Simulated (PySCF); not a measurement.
Cl2Pb (SMILES [Cl][Pb][Cl]), singlet, geometry from GFN2-xTB (such geometries of metal compounds can be far from the true shape) (core potentials on Pb).

The PySCF input:
```python
from pyscf import gto, scf, dft

mol = gto.Mole()
mol.atom = '''
    Pb    0.007651   -0.011172    0.463444
    Cl    1.261912    1.446514   -1.104634
    Cl   -1.298818   -1.392625   -1.130800
'''
mol.basis = 'def2-svp'
mol.ecp = {'Pb': 'def2-svp'}
mol.charge = 0
mol.spin = 0
mol.verbose = 4
mol.build()

mf = dft.RKS(mol)
mf.xc = 'tpss'
mf.kernel()
mf.analyze()
```

Task: What does this run give for the dipole moment, total energy, HOMO-LUMO gap, number of basis functions, nuclear repulsion energy, HOMO energy?

Result: 
The dipole moment is 4.21 D and the total energy is -1113.0823 Eh. The HOMO-LUMO gap is 3.30 eV, the number of basis functions is 62 and the nuclear repulsion energy is 199.5211 Eh. The HOMO energy is -6.90 eV.
